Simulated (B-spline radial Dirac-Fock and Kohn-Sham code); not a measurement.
Magnetic form factor of the 5d shell of Am²⁰⁺

System: the Am²⁰⁺ ion in the configuration [Xe] 4f14 5d7.

The run's input, task.json:

```json
{"items": [{
  "Z": 95,
  "q": 20,
  "cfg": [[1, 0, 2], [2, 0, 2], [2, 1, 6], [3, 0, 2], [3, 1, 6], [3, 2, 10], [4, 0, 2], [4, 1, 6], [4, 2, 10], [4, 3, 14], [5, 0, 2], [5, 1, 6], [5, 2, 7]],
  "A": 243,
  "rrms": 5.9048,
  "do": ["scatter"],
  "s": [0.0, 0.05, 0.1, 0.15, 0.2, 0.25, 0.3, 0.35, 0.4, 0.45, 0.5, 0.6, 0.7, 0.8, 0.9, 1.0, 1.1, 1.2, 1.4, 1.6, 1.8, 2.0, 2.5, 3.0, 3.5, 4.0, 5.0, 6.0],
  "pz": [0, 0.1, 0.14, 0.2, 0.28, 0.39, 0.54, 0.76, 1.1, 1.5, 2.1, 2.9, 4.1, 5.8, 8.1, 11.0, 16.0, 22.0, 31.0, 44.0, 61.0],
  "hv_scatter": [1000, 2000, 8047.8, 17479.3, 20000, 50000, 100000, 500000]
}]}
```

Run with: `python xray_run.py task.json out`

Model: Dirac-Fock orbitals of the configuration average with a finite nucleus. Program: a B-spline atomic structure program. ⟨j_K⟩ is the integral of the 5d radial density with the spherical Bessel function j_K(4πsr), s = sin θ/λ.

```tsv
s (Å⁻¹)	⟨j0⟩	⟨j2⟩	⟨j4⟩
0	1.0000	0.0000	0.0000
0.05	0.9884	0.0046	0.0000
0.1	0.9541	0.0182	0.0001
0.15	0.8993	0.0395	0.0006
0.2	0.8270	0.0669	0.0017
0.25	0.7411	0.0980	0.0040
0.3	0.6462	0.1307	0.0077
0.35	0.5470	0.1623	0.0133
0.4	0.4478	0.1907	0.0208
0.45	0.3528	0.2141	0.0302
0.5	0.2653	0.2312	0.0414
0.6	0.1216	0.2437	0.0673
0.7	0.0265	0.2286	0.0940
0.8	-0.0225	0.1925	0.1163
0.9	-0.0354	0.1454	0.1304
1	-0.0254	0.0970	0.1342
1.1	-0.0046	0.0547	0.1281
1.2	0.0177	0.0225	0.1139
1.4	0.0472	-0.0088	0.0733
1.6	0.0502	-0.0078	0.0340
```

Radial moments of the shell: ⟨r²⟩ = 0.6347, ⟨r⁴⟩ = 0.5671, ⟨r⁶⟩ = 0.6594 in powers of bohr.

Values without a named source are computed, but for edge energies of neutral atoms, which are taken from tables.
